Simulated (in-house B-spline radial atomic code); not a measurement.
Inner levels of lawrencium as electrons are removed. A shift is the extra binding of the orbital against the neutral atom ([Rn] 5f14 7s2 7p1/2(1)). The density at the nucleus is averaged over the nuclear charge. Computed with a B-spline radial code for spherical atoms: Dirac-Hartree-Fock, jj configuration that fills j = l - 1/2 first, finite nuclei.

A number in brackets counts the electrons of a j subshell.

```
  ion                                  configuration  shift of 4s1/2 (eV)  shift of 3d3/2 (eV)  shift of 4p3/2 (eV)  radius of 4s1/2 (bohr)  radius of 3d3/2 (bohr)  radius of 4p3/2 (bohr)  Σ<r²> (bohr²)  change of density at nucleus (bohr⁻³)
Lr11+                                  [Rn] 5f5/2(6)               216.99               219.38               216.15                 0.26533                 0.11668                 0.30047         28.805                                   3005
Lr12+                                  [Rn] 5f5/2(5)               246.68               249.35               245.65                 0.26528                 0.11668                  0.3004         27.409                                 3644.6
Lr13+                                  [Rn] 5f5/2(4)               277.33               280.36               276.09                 0.26524                 0.11667                 0.30032         26.101                                 4314.2
Lr14+  [Xe] 4f14 5d10 5f5/2(6) 5f7/2(2) 6s2 6p1/2(1)               268.35               271.42               267.43                 0.26535                 0.11667                 0.30055         21.603                                 3037.3
Lr15+           [Xe] 4f14 5d10 5f5/2(6) 5f7/2(2) 6s2                292.8               296.28               291.83                 0.26533                 0.11666                 0.30051          20.04                                 2567.2
Lr16+           [Xe] 4f14 5d10 5f5/2(6) 5f7/2(1) 6s2               324.03               328.26               322.82                 0.26529                 0.11666                 0.30043         18.977                                 3163.3
Lr17+                    [Xe] 4f14 5d10 5f5/2(6) 6s2                    ?                    ?                    ?                       ?                       ?                       ?              ?                                      ?
Lr18+                    [Xe] 4f14 5d10 5f5/2(5) 6s2               389.65               395.29               387.92                 0.26519                 0.11666                 0.30025         17.044                                 4476.1
Lr19+                    [Xe] 4f14 5d10 5f5/2(4) 6s2               424.01               430.29               421.99                 0.26513                 0.11665                 0.30015          16.16                                 5192.6
Lr20+                    [Xe] 4f14 5d10 5f5/2(3) 6s2               459.23               466.23                456.9                 0.26506                 0.11664                 0.30004          15.32                                 5937.9
Lr21+                    [Xe] 4f14 5d10 5f5/2(2) 6s2                    ?                    ?                    ?                       ?                       ?                       ?              ?                                      ?
Lr22+                    [Xe] 4f14 5d10 5f5/2(1) 6s2               532.22                540.9               529.18                 0.26491                 0.11662                 0.29978         13.754                                 7514.1
Lr23+                    [Xe] 4f14 5d10 5f5/2(1) 6s1               561.87               571.67               558.91                 0.26491                 0.11662                 0.29969         12.654                                    896
Lr24+                        [Xe] 4f14 5d10 5f5/2(1)                    ?                    ?                    ?                       ?                       ?                       ?              ?                                      ?
Lr25+                                 [Xe] 4f14 5d10               630.76               642.85               627.48                 0.26482                  0.1166                 0.29944         10.917                                -5544.1
```

Q: Fill in the row of Lr17+.

A: shift of 4s1/2 (eV): 356.18; shift of 3d3/2 (eV): 361.26; shift of 4p3/2 (eV): 354.71; radius of 4s1/2 (bohr): 0.26524; radius of 3d3/2 (bohr): 0.11666; radius of 4p3/2 (bohr): 0.30035; Σ<r²> (bohr²): 17.974; change of density at nucleus (bohr⁻³): 3788.6.

Q: Fill in the row of Lr21+.

A: shift of 4s1/2 (eV): 495.31; shift of 3d3/2 (eV): 503.11; shift of 4p3/2 (eV): 492.64; radius of 4s1/2 (bohr): 0.26499; radius of 3d3/2 (bohr): 0.11663; radius of 4p3/2 (bohr): 0.29991; Σ<r²> (bohr²): 14.519; change of density at nucleus (bohr⁻³): 6711.7.

Q: Fill in the row of Lr24+.

A: shift of 4s1/2 (eV): 591.93; shift of 3d3/2 (eV): 602.92; shift of 4p3/2 (eV): 589.06; radius of 4s1/2 (bohr): 0.26491; radius of 3d3/2 (bohr): 0.11661; radius of 4p3/2 (bohr): 0.2996; Σ<r²> (bohr²): 11.585; change of density at nucleus (bohr⁻³): -5998.1.

Run times: 16 timed runs behind this needed 0.89 to 2.8 s of wall time each (median 1.4 s), on one thread (processor not recorded).
